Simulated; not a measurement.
Coulomb parameter of the 5d shell of the iridium ion Ir+ in the model configuration [Xe] 4f14 5d5.5 6s1 6p1.5, as a second difference U = [E(n + 0.5) + E(n - 0.5) - 2 E(n)] / (0.5)^2 with all orbitals relaxed. "Bare": the charge of the atom changes with n. "Screened": the 6p shell takes up the change at fixed total charge, which measures U(5d,5d) + U(6p,6p) - 2 U(5d,6p). Calculated with a radial shooting solver on a logarithmic mesh with Libxc functionals: scalar-relativistic Kohn-Sham, r2SCAN, spin-unpolarised, spherical densities, finite nucleus; meta-GGA in the generalised Kohn-Sham scheme; Fermi nuclear charge, rms radius 5.4032 fm. Estimate both.

Answer. U(bare) = 11.119 eV, U(screened by 6p) = 2.227 eV, against the Slater integral F0(5d,5d) = 15.695 eV with frozen orbitals.

Time and hardware: 5 timed runs behind this took 0.15 to 0.17 s of wall time each (median 0.16 s), on one thread (processor not recorded).
